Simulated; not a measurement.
Calculated with an electronic-structure code (gas phase, PBE0-D4/def2-TZVP geometries, no zero-point term in ΔE). CBS: MP2 limit from def2 TZ/QZ plus the TZ coupled-cluster correction, frozen cores. This one scheme is used for every species. DFT in def2-TZVPP. Each species was taken in one conformer, which may not be the lowest.

Consider the cleavage of the Si–B bond: `CB[SiH2][SiH2]Cl` + H–F → `F[SiH2][SiH2]Cl` + `BC`.

`CB[SiH2][SiH2]Cl`:

Cartesian coordinates in Å:
```
C -0.036 1.245 -1.787
B 0.195 1.315 -0.258
Si -0.822 0.178 1.050
Si 0.440 -1.792 1.217
Cl 0.798 -2.510 -0.694
H -1.029 0.929 -2.109
H 0.656 0.444 -2.103
H 0.275 2.138 -2.334
H 1.111 1.962 0.171
H -0.908 0.736 2.430
H -2.188 -0.221 0.605
H -0.255 -2.872 1.965
H 1.764 -1.552 1.846
```

H–F:

```xyz
2

F     0.210    0.374   -0.166
H    -0.210   -0.374    0.166
```

`F[SiH2][SiH2]Cl`:

Z-matrix (Å, degrees):
```
Si
Si 1 2.344
F 1 1.606 2 110.1
H 1 1.485 2 110.2 3 119.4
H 1 1.485 2 110.2 3 -119.4
Cl 2 2.065 1 104.9 3 179.9
H 2 1.484 1 112.9 3 62.2
H 2 1.484 1 112.9 3 -62.4
```

`BC`:

Cartesian coordinates in Å:
```
B 0.198 0.856 -0.026
C -0.116 -0.660 -0.052
H 1.209 1.267 0.469
H -0.593 1.656 -0.439
H 0.756 -1.316 -0.034
H -0.637 -0.828 0.908
H -0.816 -0.976 -0.827
```

(1) Is it downhill or uphill in electronic energy at CCSD(T)/CBS, and by how much? (Estimate.)

(2) What do these levels give: PBE-D4, PBE0-D4, MP2/def2-TZVPP, SCS-MP2/def2-TZVPP, CCSD(T)/def2-TZVPP, MP2/CBS(def2)? (An estimate is asked.)

Largest T1 diagnostic among the species: 0.012.

Results:

(1) The calculation gave: Downhill: ΔE = -120.7 kJ/mol.

(2) Computed: PBE-D4 -100.2, PBE0-D4 -106.2, MP2/def2-TZVPP -124.2, SCS-MP2/def2-TZVPP -134.2, CCSD(T)/def2-TZVPP -120.2, MP2/CBS(def2) -124.7 kJ/mol.

From PBE to PBE0 (25 % exact exchange), in def2-TZVPP and without D4, ΔE moves by −5.4 kJ/mol. In def2-TZVPP, CCSD(T) changes the Hartree–Fock value by +43.4 kJ/mol (the triples alone add +6.1 kJ/mol) and MP2 changes it by +39.4 kJ/mol. The D4 term adds +12.6 kJ/mol with B3LYP and +7.4 kJ/mol with PBE0; it sums over pairs of atoms, weighted by their polarisabilities, and B3LYP, whose exchange is more repulsive, gets the larger term.

B3LYP here is the variant with VWN-RPA as its local correlation; programs differ in this.

Wall-clock times of runs on species here (2 to 13 atoms): PBE-D4/def2-TZVPP single point (4 runs), 0.2 to 3.5 s each on 2 to 4 threads; PBE0-D4/def2-TZVPP single point (4 runs), 0.15 to 4.7 s each on 2 to 4 threads; CCSD(T)/def2-TZVPP single point (4 runs), 0.25 s to 4.2 min each on 2 to 4 threads, plus one NVIDIA H100 GPU for one of the runs; PBE0-D4/def2-TZVP vibrational analysis (2 runs), 1.2 to 38 s each on 2 threads; PBE0-D4/def2-TZVP relaxation (4 runs), 0.76 to 80 s each on 2 to 4 threads. They ran on AMD EPYC 7R13 or Arm Neoverse V1 (where recorded). Some hosts and some GPUs were shared with other jobs. The program was a development build.
